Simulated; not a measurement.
The numbers below are computed, except where a source is named.
All-electron atom: Ra31+ in [Kr] 4d10 4f11. Code: a radial shooting solver on a logarithmic mesh with Libxc functionals. Model: scalar-relativistic Kohn-Sham, BLYP, spin-polarised, spherical densities, finite nucleus; open shells are filled with parallel spins first (spin-orbit coupling, left out, can overturn this in heavy ions); Fermi nuclear charge, rms radius 5.7211 fm.

Unscreened Slater integrals over Kohn-Sham orbitals (hartree). They are taken over the spin-up orbitals.

F0(4f,4f): 2.5467
F2(4f,4f): 1.3336
F4(4f,4f): 0.86617
F6(4f,4f): 0.63236
F0(4f,4d): 2.4731
F2(4f,4d): 1.2369
F4(4f,4d): 0.80402
G1(4f,4d): 1.3325
G3(4f,4d): 0.89696
G5(4f,4d): 0.65230
F0(4f,4p): 2.5037
F2(4f,4p): 1.2707
G2(4f,4p): 1.0529
G4(4f,4p): 0.75884
F0(4d,4d): 2.4407
F2(4d,4d): 1.2472
F4(4d,4d): 0.84462
F0(4d,4p): 2.4668
F2(4d,4p): 1.2689
G1(4d,4p): 1.5944
G3(4d,4p): 1.0130
F0(4p,4p): 2.4990
F2(4p,4p): 1.3058

Derived for the open shells (J is the average intra-shell exchange parameter used in DFT+U). 4f: F4/F2 = 0.650, F6/F2 = 0.474, J = (286 F2 + 195 F4 + 250 F6)/6435 = 0.1101 hartree.

Cost: the run behind this took 0.23 s (wall time) on one thread (processor not recorded).
